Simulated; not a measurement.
Reactions of CH7AlN2O (`C[O][Al]([NH2])[NH2]`).

Gas-phase electronic energies from the program, PBE0-D4/def2-TZVP geometries. CCSD(T)/CBS adds triple-zeta CCSD(T) − MP2 to the extrapolated MP2 energy (def2 sets, frozen cores). This one scheme is used for every species, atoms too. DFT in def2-TZVPP. No spin–orbit coupling; open shells (•) take unrestricted orbitals. Spin–orbit coupling would lower the free atoms: a little for Al, C, O. For Br outer-core shells are correlated without core-valence functions, so the limit isn't a true one: a few kJ/mol of doubt a bond, and 10 to 20 or more in all where bonds break to atoms. Scalar relativity is left out up to krypton. Each species was taken in one conformer, which may not be the lowest.

```
                                                                reaction  HF/CBS(def2) (kJ/mol)  MP2/CBS(def2) (kJ/mol)  ωB97X-V (kJ/mol)
           `C[O][Al]([NH2])[NH2]` + SiH₄ → `C[O][Al]([NH2])[SiH3]` + NH₃                     92                      81                71
`C[O][Al]([NH2])[NH2]` + `O[SiH3]` → `[NH2][Al]([NH2])[O][SiH3]` + CH₃OH                    -41                     -33               -33
                    `C[O][Al]([NH2])[NH2]` + H₂ → `C[O][AlH][NH2]` + NH₃                     48                      68                56
                    `C[O][Al]([NH2])[NH2]` → Al• + C• + 7 H• + 2 N• + O•                   3098                    4499              4429
           `C[O][Al]([NH2])[NH2]` + HBr → `[NH2][Al]([NH2])[Br]` + CH₃OH                    -44                     -46               -41
                      `C[O][Al]([NH2])[NH2]` → `[NH2][AlH][NH2]` + `C=O`                    213                     242               231
```

**Question.** Give the CCSD(T)/CBS values in the same order. (Estimate.)

**Answer.** The calculation gave: 72, -34, 61, 4426, -42, 232 kJ/mol.

Largest T1 diagnostic: 0.018, for Al•.

Wall times of runs on species here (2 to 13 atoms): PBE0-D4/def2-TZVPP single point (13 runs), 0.05 to 5.5 s each on 2 to 4 threads; wB97X-V/def2-TZVPP single point (13 runs), 0.15 to 15 s each on 2 to 4 threads; CCSD(T)/def2-TZVPP single point (13 runs), 0.1 s to 4.2 min each on 2 to 4 threads, plus one NVIDIA H100 GPU for one of the runs; PBE0-D4/def2-TZVP vibrational analysis (11 runs), 0.15 s to 2.9 min each on 2 to 4 threads. They ran on various AMD EPYC, Arm Neoverse and Intel Xeon processors (where recorded). Some hosts and some GPUs were shared, so the times are rough. The program was a development build.
